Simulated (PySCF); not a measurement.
## Electron correlation in As²⁺ (arsenic, charge +2)

[Ar] 3d10 4s1 4p2, high-spin 4P determinant (an excited configuration). Calculation: PySCF 2.14, in def2-TZVPPD; the non-relativistic Hamiltonian (point nucleus). Frozen: [Ar] 3d10; 3 electrons correlated.

| level | correlation energy (mhartree) |
| --- | --- |
| CCSD | -12.58 |
| (T) | -0.06 |
| CCSD(T) | -12.64 |

Diagnostics: T1 = 0.0018, D1 = 0.0040, largest double amplitude 0.036.

Cost of the coupled-cluster step: about 0.26 core-seconds, for 3 correlated electrons.
